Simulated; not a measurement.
Results of a calculation; reference values are marked as such.
All-electron atom: the neptunium ion Np0.125+ in [Rn] 5f4 6d1 7s1.875 (fractional occupations, a model configuration). Level of theory: Dirac Kohn-Sham, LDA (Slater exchange, Perdew-Wang correlation), spin-unpolarised, spherical densities, finite nucleus; open shells fill j = l - 1/2 first; Fermi nuclear charge, rms radius 5.7436 fm (a radial shooting solver on a logarithmic mesh with Libxc functionals).

Spin-orbit splittings of the eigenvalues, e(l+1/2) - e(l-1/2), with zeta = 2 splitting/(2l+1) and mean radii in bohr:

shell	occ.	splitting (eV)	zeta (eV)	<r> j=l-1/2	<r> j=l+1/2
2p	6	4034	2690	0.04496	0.05532
3p	6	932.0	621.3	0.1360	0.1546
3d	10	188.2	75.28	0.1332	0.1387
4p	6	244.6	163.1	0.3127	0.3496
4d	10	44.86	17.95	0.3458	0.3568
4f	14	11.80	3.373	0.3449	0.3503
5p	6	59.03	39.36	0.6785	0.7583
5d	10	8.774	3.510	0.8469	0.8751
5f	4	0.9551	0.2729	1.403	1.455
6p	6	9.618	6.412	1.611	1.860
6d	1	0.5221	0.2088	3.087	3.305

Cost: the calculation behind this needed 0.28 s of wall time on one thread (processor not recorded).
